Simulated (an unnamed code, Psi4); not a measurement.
Input for the unnamed code:
Unnamed-code input:
```yaml
crystal:
  periodic: [false, false, false]
  atoms:
    - {symbol: O, position_ang: [-1.27463780, -0.53638971, 0.03060707]}
    - {symbol: S, position_ang: [-0.16339039, 0.49202340, 0.00116830]}
    - {symbol: F, position_ang: [1.42348318, -0.39791743, -0.02928327]}
basis:
  gaussian:
    orbitals: def2-SVPD
hamiltonian:
  xc: pbe
total_charge: -1
accuracy: high
```

**Question.** Give the equivalent Psi4 input.

**Answer.** Several could match; the one computed here: 
```
memory 2 GB

molecule mol {
-1 1
O    -1.274638   -0.536390    0.030607
S    -0.163390    0.492023    0.001168
F     1.423483   -0.397917   -0.029283
}

set {
  basis def2-svpd
  reference rks
  scf_type pk
  puream true
  d_convergence 1e-8
  dft_radial_points 99
  dft_spherical_points 590
}

energy('pbe')
print_variables()
```

Both were run: the unnamed code gave -572.693929 Eh and Psi4 -572.693928 Eh, 0.000 mEh apart.
